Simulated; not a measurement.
Start from `C[O][In]([NH2])[NH2]` and change one element to get `COB(N)N`.

PBE0-D4/def2-TZVP geometries, multiplicity 1. Each molecule was computed in one conformer, which needn't be the lowest.

Elements past krypton have def2 core potentials.

```tsv
property	`C[O][In]([NH2])[NH2]`
zero-point energy (PBE0-D4/def2-TZVP) / kJ/mol	239.0
HOMO–LUMO gap (B3LYP/def2-TZVPP) / eV	5.46
HOMO–LUMO gap (PBE0/def2-TZVPP) / eV	6.03
HOMO–LUMO gap (PBE/def2-TZVPP) / eV	3.66
HOMO energy (B3LYP/def2-TZVPP) / eV	-6.86
LUMO energy (B3LYP/def2-TZVPP) / eV	-1.40
```

(1) Give the same properties after the change, and the shifts. (An estimate is asked.)

## Answers

(1) Computed: 
| property | `COB(N)N` | shift |
| --- | --- | --- |
| zero-point energy (PBE0-D4/def2-TZVP) / kJ/mol | 263.3 | 24.3 |
| HOMO–LUMO gap (B3LYP/def2-TZVPP) / eV | 7.06 | 1.60 |
| HOMO–LUMO gap (PBE0/def2-TZVPP) / eV | 7.66 | 1.63 |
| HOMO–LUMO gap (PBE/def2-TZVPP) / eV | 5.43 | 1.77 |
| HOMO energy (B3LYP/def2-TZVPP) / eV | -6.52 | 0.34 |
| LUMO energy (B3LYP/def2-TZVPP) / eV | 0.55 | 1.95 |

With PBE0 the HOMO rises by 0.34 eV and the LUMO rises by 1.97 eV, so the gap widens by about 1.63 eV. PBE moves the HOMO by 0.27 eV and ωB97M-V by 0.32 eV.

B3LYP here is the variant with VWN-RPA as its local correlation; programs differ in this.

Positive LUMOs are unbound, so they and the gaps depend on the basis.

Wall times of runs on species here (12 atoms): PBE0-D4/def2-TZVPP single point (2 runs), 1.9 to 3.6 s each; B97M-V/def2-TZVPP single point (2 runs), 7.5 to 12 s each; PBE0-D4/def2-TZVP relaxation (2 runs), 20 to 83 s each; PBE0-D4/def2-TZVP vibrational analysis (2 runs), 1.8 to 3.6 min each. They ran on 4 threads of Arm Neoverse V1 or Arm Neoverse V2. The hosts were shared with other jobs. The program was a development build.
